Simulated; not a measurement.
Calculated with an electronic-structure code (gas phase, PBE0-D4/def2-TZVP geometries, no zero-point term in ΔE). CBS: MP2 limit from def2 TZ/QZ plus the TZ coupled-cluster correction, frozen cores. DFT in def2-TZVPP. B3LYP here is the variant with VWN-RPA as its local correlation; programs differ in this. For Ge outer-core shells are correlated without core-valence functions, which leaves a few kJ/mol of doubt a bond. Scalar relativity is left out up to krypton.

Consider the formal exchange of groups at a Ge–N bond: `[GeH3][N]1C=C1` + `BOC(C)=O` → `BO[C](=O)[GeH3]` + `CN1C=C1`.

```json
{"level": "LDA (SPW92)", "ΔE (kJ/mol)": "51.6", "difference from CCSD(T)/CBS": "-4.5"}
{"level": "PBE-D4", "ΔE (kJ/mol)": "50.4", "difference from CCSD(T)/CBS": "-5.7"}
{"level": "B3LYP-D4", "ΔE (kJ/mol)": "54.3", "difference from CCSD(T)/CBS": "-1.8"}
{"level": "r2SCANh-D4", "ΔE (kJ/mol)": "57.7", "difference from CCSD(T)/CBS": "1.6"}
{"level": "BHLYP-D4", "ΔE (kJ/mol)": "58.6", "difference from CCSD(T)/CBS": "2.5"}
{"level": "CAM-B3LYP-D4", "ΔE (kJ/mol)": "54.8", "difference from CCSD(T)/CBS": "-1.3"}
{"level": "ωB97M-V", "ΔE (kJ/mol)": "55.0", "difference from CCSD(T)/CBS": "-1.1"}
{"level": "PBE", "ΔE (kJ/mol)": "50.0", "difference from CCSD(T)/CBS": "-6.1"}
{"level": "revPBE", "ΔE (kJ/mol)": "49.2", "difference from CCSD(T)/CBS": "-6.9"}
{"level": "BHLYP", "ΔE (kJ/mol)": "58.0", "difference from CCSD(T)/CBS": "1.9"}
{"level": "CAM-B3LYP", "ΔE (kJ/mol)": "54.5", "difference from CCSD(T)/CBS": "-1.6"}
{"level": "LC-ωPBE", "ΔE (kJ/mol)": "54.1", "difference from CCSD(T)/CBS": "-2.0"}
{"level": "CCSD(T)/def2-TZVPP", "ΔE (kJ/mol)": "54.3", "difference from CCSD(T)/CBS": "-1.8"}
{"level": "HF/CBS(def2)", "ΔE (kJ/mol)": "63.5", "difference from CCSD(T)/CBS": "7.4"}
{"level": "MP2/CBS(def2)", "ΔE (kJ/mol)": "59.3", "difference from CCSD(T)/CBS": "3.2"}
{"level": "CCSD/CBS(def2)", "ΔE (kJ/mol)": "57.0", "difference from CCSD(T)/CBS": "0.9"}
{"level": "CCSD(T)/CBS", "ΔE (kJ/mol)": "56.1", "difference from CCSD(T)/CBS": "0"}
```

Largest T1 diagnostic among the species: 0.015.

From PBE to PBE0 (25 % exact exchange), in def2-TZVPP and without D4, ΔE moves by +3.8 kJ/mol. In def2-TZVPP, CCSD(T) changes the Hartree–Fock value by −8.8 kJ/mol (the triples alone add −0.9 kJ/mol) and MP2 changes it by −5.6 kJ/mol. Leaving LDA and LC-ωPBE aside and taking each functional with its dispersion term where it has one, the values, not all of them listed here, spread over 11.8 kJ/mol, from revPBE-D4 to B97M-V.

CCSD(T)/CBS has its own doubt, a few kJ/mol and more with outer-core shells, so smaller differences from it don't rank the levels.

Wall times of runs on species here (9 to 10 atoms): revPBE-D4/def2-TZVPP single point (4 runs), 1.4 to 2.2 s each; LC-wPBE/def2-TZVPP single point (4 runs), 1.9 to 2.9 s each; CAM-B3LYP-D4/def2-TZVPP single point (4 runs), 2.3 to 3.9 s each; r2SCANh-D4/def2-TZVPP single point (4 runs), 3.7 to 6 s each; PBE0-D4/def2-TZVP relaxation (4 runs), 15 to 71 s each; PBE0-D4/def2-TZVP vibrational analysis (4 runs), 80 s to 2.5 min each. They ran on 2 to 4 threads of Arm Neoverse V1 or Arm Neoverse V2. The hosts were shared, so the times are rough. The program was a development build.
